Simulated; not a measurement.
Consider the substitution at a C–Si bond: `C[SiH2][SnH2][CH3]` + `[NH2][In]([OH])[SH]` → `C[O][In]([NH2])[SH]` + `[CH3][SnH2][SiH3]`.

Gas-phase electronic energies from the program, PBE0-D4/def2-TZVP geometries. CCSD(T)/CBS is the MP2 limit (def2-TZVPP, def2-QZVPP) plus CCSD(T) − MP2 in def2-TZVPP, frozen cores. DFT in def2-TZVPP. B3LYP here is the variant with VWN-RPA as its local correlation; programs differ in this. def2 core potentials past Kr. For In, Sn outer-core shells are correlated without core-valence functions, which leaves a few kJ/mol of doubt a bond. One conformer a species, not always the lowest.

```json
{"level": "PBE-D4", "ΔE (eV)": "0.99"}
{"level": "r2SCAN-D4", "ΔE (eV)": "1.01"}
{"level": "B3LYP-D4", "ΔE (eV)": "0.95"}
{"level": "B2PLYP", "ΔE (eV)": "0.99"}
{"level": "B3LYP", "ΔE (eV)": "0.95"}
{"level": "HF/def2-TZVPP", "ΔE (eV)": "0.89"}
{"level": "CCSD/def2-TZVPP", "ΔE (eV)": "0.99"}
{"level": "HF/CBS(def2)", "ΔE (eV)": "0.89"}
```

(1) What does CCSD(T)/CBS give? (Best estimate.)

Largest T1 diagnostic among the species: 0.015.

Answers

(1) The calculation gave: +1.04 eV. The listed levels differ from it by -0.05, -0.03, -0.09, -0.05, -0.09, -0.15, -0.05, -0.15 eV.

In def2-TZVPP, CCSD(T) changes the Hartree–Fock value by +0.11 eV (the triples alone add +0.00 eV) and MP2 changes it by +0.20 eV.

CCSD(T)/CBS has its own doubt, a few kJ/mol and more with outer-core shells, so smaller differences from it don't rank the levels.

Wall-clock times of runs on species here (8 to 14 atoms): PBE-D4/def2-TZVPP single point (4 runs), 1.8 to 7.5 s each on 2 to 4 threads, plus one NVIDIA H100 GPU for one of the runs; PBE0-D4/def2-TZVP vibrational analysis (3 runs), 84 s to 6.7 min each on 4 threads. They ran on AMD EPYC 7B13 or AMD EPYC 7R13 (where recorded). Some hosts and some GPUs were shared with other jobs. The program was a development build.
